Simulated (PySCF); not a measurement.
A species of formula C7H8F2 has this rotational fingerprint, computed with CAM-B3LYP/def2-SVPD in PySCF (dipole) on a GFN2-xTB geometry, gas phase:

```
Rotational constants : A = 3011, B = 1164, C = 997.8 MHz
Dipole components    : |μa| = 0.12 D, |μb| = 1.70 D, |μc| = 0.14 D
Inertial defect      : -95.44 u·Å²
κ                    : -0.83
```

Question: Which structure is it? (One computed conformer of each.)
A. `[CH2:1]=[CH:2][CH2:3][C:4](=[CH2:5])[CH:6]=[C:7]([F:8])[F:9]` with C1–C2–C3–C4 -126°, C2–C3–C4–C5 -100°, C3–C4–C6–C7 7°
B. `[CH3:1][C@:2]1([F:3])[CH:4]=[CH:5][C:6]([F:7])=[CH:8][CH2:9]1` with C1–C2–C4–C5 -95°, C4–C5–C6–F7 171°, C6–C8–C9–C2 25°, C1–C2–C9–C8 85°
C. `[CH:1]#[C:2][CH2:3][C@@H:4]([CH3:5])[CH:6]=[C:7]([F:8])[F:9]` with C2–C3–C4–C5 -60°, C3–C4–C6–C7 116°
D. `[CH:1]#[C:2][CH2:3][C:4](=[CH2:5])[CH2:6][CH:7]([F:8])[F:9]` with C2–C3–C4–C5 -88°, C3–C4–C6–C7 -60°, C4–C6–C7–F8 -161°
E. `[CH:1]#[C:2][C@@H:3]1[CH2:4][CH2:5][C@@H:6]([F:7])[C@@H:8]1[F:9]` with C2–C3–C4–C5 -165°, C3–C4–C5–C6 34°, C4–C5–C6–F7 -132°, C5–C6–C8–F9 105°

Answer: E. It is C#C[C@@H]1CC[C@@H](F)[C@@H]1F, an asymmetric top, point group C1. The candidates at the same level (rigid rotor, commonest isotopes):

```tsv
SMILES	A (MHz)	B (MHz)	C (MHz)	μa (D)	μb (D)	μc (D)	Δ (u·Å²)	point group	rotor
C[C@]1(F)C=CC(F)=CC1	3379	1120	1025	0.25	0.23	0.78	-107.67	C1	near-prolate asymmetric top
C#CCC(=C)CC(F)F	2078	1276	927.3	1.72	1.56	0.20	-94.28	C1	asymmetric top
C=CCC(=C)C=C(F)F	1981	1328	871.4	1.11	0.95	0.06	-55.86	C1	asymmetric top
C#C[C@@H]1CC[C@@H](F)[C@@H]1F	3011	1164	997.8	0.12	1.70	0.14	-95.44	C1	asymmetric top
C#CC[C@@H](C)C=C(F)F	2697	871.0	773.9	1.56	0.77	0.10	-114.57	C1	asymmetric top
```

`C#CCC(=C)CC(F)F` has A 31 % too low; `C[C@]1(F)C=CC(F)=CC1` has A 12 % too high; `C#CC[C@@H](C)C=C(F)F` has B 25 % too low; `C=CCC(=C)C=C(F)F` has A 34 % too low. No structure here is proved a minimum.

Timing: 5 timed runs behind this (TDDFT CAM-B3LYP/def2-SVPD; inputs of 17 atoms) needed 87 s to 2.5 min of wall time each (median 2.3 min), on one thread of Arm Neoverse N1 or Arm Neoverse V1. The hosts were shared with other jobs.
